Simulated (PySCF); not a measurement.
The aim was a calculation of IRb, charge -1, doublet, at the geometry of the source list (a state made from the parent by changing its charge; the spin is typed, not shown lowest) (core potentials on I, Rb) (in this run its highest filled SCF level lies above zero, so its values depend strongly on the basis, on diffuse functions most of all) with BHANDHLYP/def2-SVP (PySCF).

Here is a job for PySCF.
```python
from pyscf import gto, scf, dft

mol = gto.Mole()
mol.atom = '''
    Rb   -1.07480000   -0.80340000   -0.93380000
    I     1.07480000    0.80340000    0.93380000
'''
mol.basis = 'def2-svp'
mol.ecp = {'I': 'def2-svp', 'Rb': 'def2-svp'}
mol.charge = -1
mol.spin = 1
mol.verbose = 4
mol.build()

mf = dft.UKS(mol)
mf.xc = '0.5*HF + 0.5*B88 + LYP'
mf.kernel()
```

It wrote (shortened):

```
[INPUT] symmetry False subgroup None
[INPUT] Mole.unit = angstrom
[INPUT] Symbol           X                Y                Z      unit          X                Y                Z       unit  Magmom
[INPUT]  1 Rb    -1.074800000000  -0.803400000000  -0.933800000000 AA   -2.031077638683  -1.518205968476  -1.764626255119 Bohr   0.0
[INPUT]  2 I      1.074800000000   0.803400000000   0.933800000000 AA    2.031077638683   1.518205968476   1.764626255119 Bohr   0.0

nuclear repulsion = 36.4153353646142
number of shells = 20
number of NR pGTOs = 96
number of NR cGTOs = 50
basis = def2-svp
ecp = {'I': 'def2-svp', 'Rb': 'def2-svp'}

******** <class 'pyscf.dft.uks.UKS'> ********
method = UKS
initial guess = minao
damping factor = 0
level_shift factor = 0
DIIS = <class 'pyscf.scf.diis.CDIIS'>
diis_start_cycle = 1
diis_space = 8
diis_damp = 0
SCF conv_tol = 1e-09
SCF conv_tol_grad = None
SCF max_cycles = 50
direct_scf = True
direct_scf_tol = 1e-13
number electrons alpha = 18  beta = 17
XC library pyscf.dft.libxc version 7.1.2
    S. Lehtola, C. Steigemann, M. J. T. Oliveira, and M. A. L. Marques,  SoftwareX 7, 1–5 (2018)
XC functionals = 0.5*HF + 0.5*B88 + LYP
Traceback (most recent call last):
  File "input.py", line 17, in <module>
  File "<string>", line 2, in kernel
  File "site-packages/pyscf/scf/hf.py", line 2089, in scf
  File "site-packages/pyscf/dft/uks.py", line 184, in dump_flags
  File "site-packages/pyscf/dft/rks.py", line 367, in dump_flags
  File "site-packages/pyscf/dft/libxc.py", line 301, in xc_reference
  File "site-packages/pyscf/dft/libxc.py", line 1435, in _get_xc
  File "site-packages/pyscf/dft/libxc.py", line 1426, in _get_system_xc
  File "site-packages/pyscf/dft/libxc.py", line 1279, in __init__
  File "site-packages/pyscf/dft/libxc.py", line 686, in parse_xc
  File "site-packages/pyscf/dft/libxc.py", line 637, in parse_token
KeyError: "LibXCFunctional: name 'LYP' not found."
```

Diagnose this run.

The text has no comma between exchange and correlation. The program stops before any SCF cycle: `KeyError: "LibXCFunctional: name 'LYP' not found."`. Mend: '0.5*HF + 0.5*B88, LYP'.
```diff
 mf = dft.UKS(mol)
-mf.xc = '0.5*HF + 0.5*B88 + LYP'
+mf.xc = 'bhandhlyp'
 mf.kernel()
```
The mended run converges to -321.81249 Eh.
